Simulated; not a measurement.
The gradient vanishes at this geometry of [C2H7OSi]−.

```xyz
11

C     -1.4412    -0.5578     0.1621
Si    -0.1157     0.8383     0.0658
C      1.5425    -0.1223    -0.1416
O     -0.1514     1.9005     1.2383
H     -1.3887    -1.2418    -0.7042
H     -1.3113    -1.1545     1.0815
H     -2.4523    -0.1194     0.1909
H     -0.3418     1.3942    -1.3602
H      1.7695    -0.7071     0.7665
H      2.3735     0.5852    -0.2973
H      1.5167    -0.8155    -1.0017
```
Charge -1, spin multiplicity 1.

Q: Minimum or saddle, according to PBE/def2-TZVPD, restricted?

A: Minimum. Modes (cm⁻¹): 141, 156, 200, 251, 282, 569 (the lowest ones).
